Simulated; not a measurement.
Input file:

```yaml
crystal:
  periodic: [false, false, false]
  atoms:
    - { symbol: Zr, position_ang: [-0.468779, -1.044232, -0.371704] }
    - { symbol: C, position_ang: [0.871034, 0.930327, 0.161973] }
    - { symbol: O, position_ang: [-1.839926, -0.156483, 0.604375] }
    - { symbol: H, position_ang: [-1.397133, 0.672315, 0.863958] }
    - { symbol: Cl, position_ang: [-0.819082, -1.218751, -2.690729] }
    - { symbol: Cl, position_ang: [0.395965, -2.925868, 0.73374] }
    - { symbol: H, position_ang: [0.381299, 1.575643, 0.908918] }
    - { symbol: H, position_ang: [1.013612, 1.512839, -0.763899] }
    - { symbol: H, position_ang: [1.862909, 0.654411, 0.553469] }
basis:
  gaussian: { orbitals: def2-SVP }
hamiltonian:
  xc: cam_b3lyp
  dispersion: d4
relax:
  f_tol: 0.03
  max_steps: 50
```

Launched with:

```bash
$ dft run input.yaml --threads 4 --pin off --max-ram 5120MiB --backend cpu --events-out ev --progress --plain --runs-dir out
```

Hardware: 4 threads of Arm Neoverse V1, with other jobs on the host.

Question: Roughly how long does this run take, and how much memory?

Answer: 42 s, with a peak of 0.34 GiB, for 13 ionic steps.
